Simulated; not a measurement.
Polarisabilities and homonuclear dispersion coefficients (atomic units). All-electron calculation, scalar-relativistic Kohn-Sham, LB94 model potential, spin-polarised, spherical densities, finite nucleus; open shells are filled with parallel spins first (spin-orbit coupling, left out, can overturn this in heavy ions); Fermi nuclear charge, rms radius of each element as measured or else 0.836 A^(1/3) + 0.57 fm. Program: a radial shooting solver on a logarithmic mesh with Libxc functionals. Response by self-consistent Sternheimer equations with the Hartree and adiabatic LDA kernel, the relativistic mass of each level held fixed and spin-orbit coupling left out. For heavy and open-shell atoms this level of theory can miss by tens of per cent. "Uncoupled" leaves out the induced potential. Quadrupole and octupole values are given only where no p, d or f shell is open.

species	configuration	alpha1 (bohr^3)	alpha1, uncoupled	alpha2 (bohr^5)	alpha3 (bohr^7)	C6	C8	recommended alpha1
H	1s1	5.199	5.094	19.78	180.8	7.972	172.6	4.50711 +/- 3e-05
Am	[Rn] 5f7 7s2	102.9	193.9	-	-	-	-	131 +/- 25
Cs+	[Xe]	15.98	26.96	87.45	956.6	138.2	4052	-
Ge	[Ar] 3d10 4s2 4p2	38.02	53.15	-	-	308.5	-	40 +/- 1
Sm	[Xe] 4f6 6s2	137.3	247.5	-	-	1971	-	192 +/- 20
Cr2+	[Ar] 3d4	4.008	4.975	-	-	12.10	-	-
Am+	[Rn] 5f7 7s1	45.22	81.90	-	-	-	-	-

Recommended values: Schwerdtfeger and Nagle, table of static dipole polarisabilities (2023 update), measured or computed.

Cost: 7 timed runs behind this took 0.13 to 4.2 s of wall time each (median 2.4 s), on one thread (processor not recorded).
